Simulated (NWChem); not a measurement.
System: C$_{2}$H$_{5}$FOSi; SMILES F[C@@H]1CO[SiH2]1

```xyz
10

F      0.3312     1.9038     0.3052
C      0.0167     0.8191    -0.4756
C     -1.2873     0.1107    -0.0520
O     -0.8281    -1.2113     0.2638
Si     0.8048    -0.8583    -0.0116
H      0.0258     1.1313    -1.5328
H     -2.0547     0.0680    -0.8438
H     -1.7172     0.6135     0.8321
H      1.6682    -0.8685     1.2035
H      1.4250    -1.6940    -1.0806
```
Atoms are numbered in this order, from 1.

The geometry was optimised at PBE0/def2-SVP. B3LYP is NWChem's, with the RPA form of VWN correlation.

Question: Give the principal values of the shielding tensors (ppm) of F1, C2, C3, O4, Si5 from B3LYP/6-31G* (spherical d), GIAO (NWChem), with their diamagnetic and paramagnetic parts as GIAO splits them.

Answer: 
```
atom    σ11    σ22    σ33  isotropic  diamagnetic  paramagnetic
----  -----  -----  -----  ---------  -----------  ------------
F1    366.7  388.9  483.9      413.2        471.2         -58.0
C2     65.6   98.4  141.6      101.9        242.2        -140.3
C3     78.7  104.2  153.1      112.0        249.0        -137.0
O4    263.0  296.2  352.9      304.1        389.8         -85.7
Si5   318.8  348.0  457.8      374.8        881.1        -506.3
```
